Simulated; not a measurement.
Reactions of CH₅ClOSi (`C[SiH](O)Cl`).

Gas-phase electronic energies from the program, PBE0-D4/def2-TZVP geometries. CCSD(T)/CBS is the MP2 limit (def2-TZVPP, def2-QZVPP) plus CCSD(T) − MP2 in def2-TZVPP, frozen cores. This one scheme is used for every species. DFT in def2-TZVPP. B3LYP here is the variant with VWN-RPA as its local correlation; programs differ in this. def2 core potentials past Kr. For Br, Ge, Hf, In, Sb outer-core shells are correlated without core-valence functions, which leaves a few kJ/mol of doubt a bond. Scalar relativity is left out up to krypton. Each species was taken in one conformer, which may not be the lowest.

```tsv
reaction	B3LYP-D4 (kJ/mol)	CCSD/CBS(def2) (kJ/mol)	r2SCAN-D4 (kJ/mol)	CCSD(T)/CBS(def2) (kJ/mol)
`C[SiH](O)Cl` + `[OH][GeH2][SiH2][SiH3]` → `C[SiH](O)[GeH2][OH]` + `[SiH3][SiH2]Cl`	38	39	44	40
`C[SiH](O)Cl` + `[NH2][Hf]([Cl])([Cl])[Cl]` → `N[SiH](O)Cl` + `[CH3][Hf]([Cl])([Cl])[Cl]`	49	44	48	45
`C[SiH](O)Cl` + `[CH3][Sb]([NH2])[SiH3]` → `C[Si](O)([SiH3])Cl` + `[CH3][SbH][NH2]`	32	35	32	36
`C[SiH](O)Cl` + `CC(C)[Si]O` → `C[Si](C)(O)Cl` + `CC[Si]O`	-61	-60	-65	-59
`C[SiH](O)Cl` + `O[SiH](O)O[Si](O)(F)F` → `O[SiH](Cl)O[Si](O)(F)F` + `C[SiH](O)O`	9	11	10	10
`C[SiH](O)Cl` + `CC[SiH2]O` → `O[SiH2]C[SiH](O)Cl` + `CC`	-33	-30	-32	-32
`C[SiH](O)Cl` + `[CH3][In]([SH])[Br]` → `C[Si](O)(S)Cl` + `[CH3][InH][Br]`	26	30	23	29
`C[SiH](O)Cl` + `N[BH][GeH3]` → `O[SiH](Cl)[GeH3]` + `CBN`	-10	-4	-8	-4
`C[SiH](O)Cl` + `C=N` → `C=N[SiH](C)Cl` + H₂O	48	50	50	48
`C[SiH](O)Cl` + `F[Si](F)(Cl)O[SiH2]Cl` → `O[SiH](Cl)O[Si](F)(F)Cl` + `C[SiH2]Cl`	-7	-7	-7	-6
```

Largest T1 diagnostic: 0.014, for `[NH2][Hf]([Cl])([Cl])[Cl]`.

Wall times of runs on species here (3 to 13 atoms): PBE0-D4/def2-TZVPP single point (31 runs), 0.2 to 11 s each on 2 to 4 threads, plus one NVIDIA H100 GPU for 5 of the runs; PBE0-D4/def2-TZVP vibrational analysis (23 runs), 0.8 s to 5 min each on 2 to 4 threads, plus one NVIDIA H100 GPU for 2 of the runs. They ran on various AMD EPYC, Arm Neoverse and Intel Xeon processors (where recorded). Some hosts and some GPUs were shared, and the program was a development build.
